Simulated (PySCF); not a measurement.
Someone meant to run HF/6-31G, IEF-PCM(water) run with PySCF on C2H6SZn (SMILES C[CH2][Zn][SH]), singlet, geometry from GFN2-xTB (such geometries of metal compounds can be far from the true shape).

Input for PySCF:
```python
from pyscf import gto, scf, solvent

mol = gto.M(
    atom='''
Zn   -0.39489974   -0.24293507    0.30569578
C     0.27888530   -1.82744711   -0.79807246
C     1.34456189   -1.27055712   -1.73244052
H    -0.52225616   -2.28454765   -1.37353966
H     0.70725683   -2.59442988   -0.15706615
H     2.16584729   -0.81757575   -1.17697938
H     0.93132662   -0.52161936   -2.40779205
H     1.76100777   -2.07387796   -2.34303988
S    -0.11729360    2.00049091    0.73888168
H    -1.06017579    2.16027360    1.64851484
''',
    basis='6-31g',
    verbose=3,
)

mf = scf.RHF(mol)
mf.PCM()
mf.kernel()
```

Output, abridged:

```
converged SCF energy = -2254.18443478776
```

**Question.** What went wrong, and how is it mended?

**Answer.** mf.PCM() returns a new object, which wasn't kept. The run ends without an error, but with the wrong result: -2254.18443 Eh against -2254.22344 Eh for the correct input (24.48 kcal/mol). Mend: mf = mf.PCM().
```diff
 mf = scf.RHF(mol)
-mf.PCM()
+mf = mf.PCM()
+mf.with_solvent.method = 'IEF-PCM'
+mf.with_solvent.eps = 78.3553
 mf.kernel()
```
